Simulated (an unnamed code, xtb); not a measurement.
## Two structures of C5H9GaO

We compare X, `CC#[C][Ga]([CH3])[O]C`, a singlet, with Y, a singlet given by its coordinates. Both are gas-phase species (loosely bound parts included), relaxed with B3LYP/def2-SVP; the shapes shown needn't be the lowest conformers.

X (Å):

| atom | x (Å) | y (Å) | z (Å) |
| --- | --- | --- | --- |
| C | -0.0623 | -2.7913 | -2.8759 |
| C | 0.2163 | -1.9414 | -1.7246 |
| C | 0.4498 | -1.2273 | -0.7596 |
| C | 2.0715 | -0.4958 | 2.2513 |
| C | -0.9606 | 1.9438 | -0.0604 |
| Ga | 0.8406 | -0.1353 | 0.7694 |
| O | -0.0345 | 1.4298 | 0.8598 |
| H | -0.1471 | -3.8499 | -2.5791 |
| H | 0.7440 | -2.7187 | -3.6246 |
| H | -1.0049 | -2.5024 | -3.3695 |
| H | 1.9876 | 0.2917 | 3.0139 |
| H | 3.1099 | -0.5263 | 1.8841 |
| H | 1.8514 | -1.4714 | 2.7122 |
| H | -1.1449 | 1.2725 | -0.9220 |
| H | -1.9340 | 2.1284 | 0.4332 |
| H | -0.6092 | 2.9135 | -0.4619 |

Y (Å):

| atom | x (Å) | y (Å) | z (Å) |
| --- | --- | --- | --- |
| C | 1.2681 | -0.2030 | -2.4284 |
| C | 0.5460 | 0.2296 | -1.2352 |
| C | -0.0615 | 0.5934 | -0.2294 |
| C | 1.6728 | 0.5118 | 2.6758 |
| C | 2.6353 | 1.6559 | 2.9440 |
| Ga | -1.3817 | 1.2631 | 1.1765 |
| O | 0.3007 | 0.9247 | 2.7562 |
| H | 2.1296 | 0.4538 | -2.6389 |
| H | 0.6181 | -0.1910 | -3.3199 |
| H | 1.6559 | -1.2300 | -2.3158 |
| H | 0.0896 | 1.2424 | 3.6456 |
| H | 1.7866 | 0.1308 | 1.6513 |
| H | 1.8443 | -0.3268 | 3.3751 |
| H | 2.4799 | 2.4739 | 2.2237 |
| H | 2.5119 | 2.0621 | 3.9628 |
| H | 3.6771 | 1.3087 | 2.8508 |

Close contacts (Å): C1–C2 1.46, C2–C3 1.23, C3–Ga6 2.04, C4–C5 1.52, C4–O7 1.44, Ga6–O7 2.33, C1–H8 1.10, C1–H9 1.10, C1–H10 1.10, C4–H12 1.10, C4–H13 1.11, C5–H14 1.10, C5–H15 1.10, C5–H16 1.10, O7–H11 0.97.

**Question.** Estimate which is lower in electronic energy at CCSD(T)/def2-SVP + ΔMP2/def2-TZVPP, and by roughly how much.

**Answer.** The CCSD(T)/def2-SVP + ΔMP2/def2-TZVPP calculation puts structure X lower, by 102.7 kJ/mol.

The same difference at several levels:

```tsv
level	geometry	E(Y) − E(X) (kJ/mol)	departure from the last row (kJ/mol)	job, with rough time for the two
B3LYP/def2-SVP	B3LYP/def2-SVP	+73.3	−29.4	optimisation, 2.8 min
HF/def2-SVP	B3LYP/def2-SVP	+88.0	−14.7	part of the CCSD(T) run
MP2/def2-SVP	B3LYP/def2-SVP	+107.3	+4.6	part of the CCSD(T) run
CCSD(T)/def2-SVP	B3LYP/def2-SVP	+88.9	−13.8	single point
CCSD(T)/def2-SVP + ΔMP2/def2-TZVPP	B3LYP/def2-SVP	+102.7		single point, 2.4 min
```

The levels shown agree on the order. The largest departure from CCSD(T)/def2-SVP + ΔMP2/def2-TZVPP is that of B3LYP/def2-SVP, 29.4 kJ/mol. A small imaginary or near-zero mode remains, so no thermal terms are given. Levels run at GFN2-xTB geometries aren't shown. The last row adds to CCSD(T) the change of the MP2 difference between the two basis sets, here +13.8 kJ/mol, a large step that makes the value less sure.

The correlated steps freeze 15 core orbitals; the filled d shell of Ga is correlated, in a basis made for valence electrons. Run with the unnamed code, xtb 6.7.1; the last row on 4 threads of Arm Neoverse V1 on a shared host.

Wall time of the runs with 16 atoms in the input: unnamed code (10 runs), 0.32 s to 1.9 min each. They ran on 4 threads of Arm Neoverse V1. Each time covers all that its run computed. The machines were shared, so the times are rough. The unnamed code was a development build.
